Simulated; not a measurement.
Hf I, 72 electrons, occupied as [Xe] 4f14 5d2 6s2.

Method: scalar-relativistic Kohn-Sham, SOGGA, spin-polarised, spherical densities, finite nucleus; open shells are filled with parallel spins first (spin-orbit coupling, left out, can overturn this in heavy ions); Fermi nuclear charge, rms radius 5.347 fm; computed with a radial shooting solver on a logarithmic mesh with Libxc functionals.

Energy parts (hartree):
total: -15071.0718
kinetic: 16506.6585
electron-nucleus: -37181.2337
Hartree: 5905.9591
exchange-correlation: -302.4557

Orbitals (lengths in bohr, moments of r in powers of bohr):
[
 {"orbital": "1s down", "occ.": "1", "eigenvalue (hartree)": "-2397.534", "<1/r>": "83.75"},
 {"orbital": "1s up", "occ.": "1", "eigenvalue (hartree)": "-2397.533", "<1/r>": "83.75"},
 {"orbital": "2s up", "occ.": "1", "eigenvalue (hartree)": "-410.0505", "<1/r>": "19.56"},
 {"orbital": "2s down", "occ.": "1", "eigenvalue (hartree)": "-410.0486", "<1/r>": "19.56"},
 {"orbital": "2p up", "occ.": "3", "eigenvalue (hartree)": "-360.1807", "<1/r>": "17.85"},
 {"orbital": "2p down", "occ.": "3", "eigenvalue (hartree)": "-360.1792", "<1/r>": "17.85"},
 {"orbital": "3s up", "occ.": "1", "eigenvalue (hartree)": "-93.41574", "<1/r>": "7.235"},
 {"orbital": "3s down", "occ.": "1", "eigenvalue (hartree)": "-93.41555", "<1/r>": "7.235"},
 {"orbital": "3p up", "occ.": "3", "eigenvalue (hartree)": "-78.51074", "<1/r>": "6.710"},
 {"orbital": "3p down", "occ.": "3", "eigenvalue (hartree)": "-78.51047", "<1/r>": "6.710"},
 {"orbital": "3d up", "occ.": "5", "eigenvalue (hartree)": "-60.83548", "<1/r>": "6.349"},
 {"orbital": "3d down", "occ.": "5", "eigenvalue (hartree)": "-60.83451", "<1/r>": "6.349"},
 {"orbital": "4s up", "occ.": "1", "eigenvalue (hartree)": "-18.80252", "<1/r>": "3.067"},
 {"orbital": "4s down", "occ.": "1", "eigenvalue (hartree)": "-18.80147", "<1/r>": "3.067"},
 {"orbital": "4p up", "occ.": "3", "eigenvalue (hartree)": "-13.91032", "<1/r>": "2.792"},
 {"orbital": "4p down", "occ.": "3", "eigenvalue (hartree)": "-13.90934", "<1/r>": "2.792"},
 {"orbital": "4d up", "occ.": "5", "eigenvalue (hartree)": "-7.58182", "<1/r>": "2.475"},
 {"orbital": "4d down", "occ.": "5", "eigenvalue (hartree)": "-7.58047", "<1/r>": "2.476"},
 {"orbital": "5s up", "occ.": "1", "eigenvalue (hartree)": "-2.46464", "<1/r>": "1.170"},
 {"orbital": "5s down", "occ.": "1", "eigenvalue (hartree)": "-2.44285", "<1/r>": "1.175"},
 {"orbital": "5p up", "occ.": "3", "eigenvalue (hartree)": "-1.31501", "<1/r>": "0.9718"},
 {"orbital": "5p down", "occ.": "3", "eigenvalue (hartree)": "-1.28357", "<1/r>": "0.9785"},
 {"orbital": "4f up", "occ.": "7", "eigenvalue (hartree)": "-0.61342", "<1/r>": "1.914"},
 {"orbital": "4f down", "occ.": "7", "eigenvalue (hartree)": "-0.60792", "<1/r>": "1.920"},
 {"orbital": "6s up", "occ.": "1", "eigenvalue (hartree)": "-0.19809", "<1/r>": "0.3717"},
 {"orbital": "6s down", "occ.": "1", "eigenvalue (hartree)": "-0.16490", "<1/r>": "0.3563"},
 {"orbital": "5d up", "occ.": "2", "eigenvalue (hartree)": "-0.11228", "<1/r>": "0.5439"},
 {"orbital": "5d down", "occ.": "0", "eigenvalue (hartree)": "-0.07103", "<1/r>": "0.5269"}
]

The highest occupied level is 5d up at -3.055 eV. For comparison, the ionisation energy in NIST's Atomic Spectra Database is 6.825 eV (measured). In exact Kohn-Sham theory the highest level is minus the ionisation energy, but local and semilocal functionals leave it too shallow, through self-interaction and a potential that decays too fast; potentials with the right tail come closer. The electron density at the nucleus is 1.28e+06 e/bohr^3 (large components only). Spin moment in Bohr magnetons: 2. The density falls to 0.001 e/bohr^3 at r = 4.97 bohr. Summed over all electrons, <r^2> = 72.40 bohr^2, which gives a Langevin (diamagnetic) susceptibility term of -57.3 x 10^-6 cm^3/mol. The spin density at the nucleus is 0.133 e/bohr^3 (1s 0.003, 2s -0.310, 3s 0.119, 4s 0.277, 5s -6.664, 6s 6.708).

The calculation behind this took 0.42 s of wall time on one thread (processor not recorded).
